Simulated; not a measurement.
Reaction (formal exchange of groups at a B–H bond): `FCBCl` + `C[CH](O)[GaH2]` → `FC[B](Cl)[GaH2]` + `CCO`

Computed with an electronic-structure code on PBE0-D4/def2-TZVP structures; ΔE is electronic, products minus reactants. CCSD(T)/CBS adds triple-zeta CCSD(T) − MP2 to the extrapolated MP2 energy (def2 sets, frozen cores). DFT in def2-TZVPP. For Ga outer-core shells are correlated without core-valence functions, which leaves a few kJ/mol of doubt a bond. Scalar relativity is left out up to krypton. Each species was taken in one conformer, which may not be the lowest. Close contacts that the SMILES don't draw, and that count in the energies: Ga···O 2.32 Å in `C[CH](O)[GaH2]`.

```csv
level,ΔE (kJ/mol)
BLYP-D4,-23.3
r2SCANh-D4,-23.7
BHLYP-D4,-32.7
CAM-B3LYP-D4,-26.2
```

Task: What does CCSD(T)/CBS give? (Best estimate.)

Result: the program gave: -23.8 kJ/mol. The listed levels differ from it by 0.5, 0.1, -8.9, -2.4 kJ/mol.

Largest T1 diagnostic among the species: 0.013.

From BLYP to BHLYP (50 % exact exchange), in def2-TZVPP and without D4, ΔE moves by −7.1 kJ/mol. In def2-TZVPP, CCSD(T) changes the Hartree–Fock value by +17.1 kJ/mol (the triples alone add +3.4 kJ/mol) and MP2 changes it by +21.5 kJ/mol. Leaving LDA and LC-ωPBE aside and taking each functional with its dispersion term where it has one, the values, not all of them listed here, spread over 11.1 kJ/mol, from BHLYP-D4 to r2SCAN-D4. LDA lies +9.6 kJ/mol from PBE without D4.

CCSD(T)/CBS has its own doubt, a few kJ/mol and more with outer-core shells, so smaller differences from it don't rank the levels.

Wall-clock times of runs on species here (7 to 11 atoms): BLYP-D4/def2-TZVPP single point (4 runs), 1.6 to 3.8 s each on 2 to 4 threads; PBE0-D4/def2-TZVP vibrational analysis (4 runs), 63 s to 5.1 min each on 2 to 4 threads, plus one NVIDIA H100 GPU for one of the runs. They ran on various AMD EPYC, Arm Neoverse and Intel Xeon processors (where recorded). Some hosts and some GPUs were shared, and the program was a development build.
